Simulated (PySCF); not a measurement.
## Finite-field polarisability of Fe⁺ (iron, charge +1)

[Ar] 3d6 4s1, high-spin 6D determinant. Computed with PySCF 2.14 in def2-TZVPPD (6s6p4d2f1g, 67 functions), with no relativity, point nucleus. Frozen: [Ar]. Energy changes in a uniform field (μhartree):

```json
{"axis": "x", "F (au)": "0.0024", "HF": "-100.704", "MP2": "-87.804", "CCSD": "-89.906", "CCSD(T)": "-89.590"}
{"axis": "x", "F (au)": "0.0048", "HF": "-402.691", "MP2": "-351.201", "CCSD": "-359.577", "CCSD(T)": "-358.317"}
{"axis": "z", "F (au)": "0.0023", "HF": "-103.415", "MP2": "-89.108", "CCSD": "-90.888", "CCSD(T)": "-90.446"}
{"axis": "z", "F (au)": "0.0046", "HF": "-413.392", "MP2": "-356.343", "CCSD": "-363.416", "CCSD(T)": "-361.653"}
```

By symmetry the remaining axis equals x.

Problem. Derive α along x at CCSD(T) from the two fields.

Solution. With ΔE = −αF²/2 − γF⁴/24, α = −(16 ΔE(F) − ΔE(2F))/(6F²) = 31.11 bohr³.

Problem. And the mean polarisability at each level?

Solution. The components xx, yy, zz at CCSD(T) are 31.11, 31.11, 34.20, the third axis being equal by symmetry to one of the two computed. Means: HF 36.35, MP2 31.56, CCSD 32.27, CCSD(T) 32.14 bohr³.
